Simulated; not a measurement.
Results of a calculation; reference values are marked as such.
Ge, configuration [Ar] 3d10 4s1 4p2 4f1 (not the ground configuration). Code: a radial shooting solver on a logarithmic mesh with Libxc functionals. Model: non-relativistic Kohn-Sham, RPBE, spin-unpolarised, spherical densities, point nucleus.

Unscreened Slater integrals over Kohn-Sham orbitals (eV). Empty in this configuration: 5s.

integral,value
"F0(4f,4f)",1.4533
"F2(4f,4f)",0.85276
"F4(4f,4f)",0.58397
"F6(4f,4f)",0.43791
"F0(4f,4p)",1.7710
"F2(4f,4p)",0.081597
"G2(4f,4p)",0.0051455
"G4(4f,4p)",0.0032950
"F0(4f,4s)",1.7712
"G3(4f,4s)",0.0013777
"F0(4f,3d)",1.7713
"F2(4f,3d)",0.0076381
"F4(4f,3d)",0.00020814
"G1(4f,3d)",4.3535e-05
"G3(4f,3d)",2.4032e-05
"G5(4f,3d)",1.6241e-05
"F0(4f,5s)",1.7613
"G3(4f,5s)",0.093051
"F0(4p,4p)",9.7458
"F2(4p,4p)",5.0805
"F0(4p,4s)",10.686
"G1(4p,4s)",6.9777
"F0(4p,3d)",12.734
"F2(4p,3d)",2.4320
"G1(4p,3d)",0.88860
"G3(4p,3d)",0.76830
"F0(4p,5s)",5.3083
"G1(4p,5s)",0.55650
"F0(4s,4s)",12.003
"F0(4s,3d)",15.328
"G2(4s,3d)",1.4100
"F0(4s,5s)",5.4459
"G0(4s,5s)",0.29597
"F0(3d,3d)",34.603
"F2(3d,3d)",16.150
"F4(3d,3d)",10.076
"F0(3d,5s)",5.8354
"G2(3d,5s)",0.15847
"F0(5s,5s)",4.2573

Derived for the open shells (J is the average intra-shell exchange parameter used in DFT+U). 4p: J = F2/5 = 1.016 eV; in LS coupling 1D lies 6 F2/25 = 1.219 eV above 3P. 4f: F4/F2 = 0.685, F6/F2 = 0.514, J = (286 F2 + 195 F4 + 250 F6)/6435 = 0.07261 eV.

The calculation behind this needed 0.2 s on one thread of Arm Neoverse N1. The host was shared with other jobs.
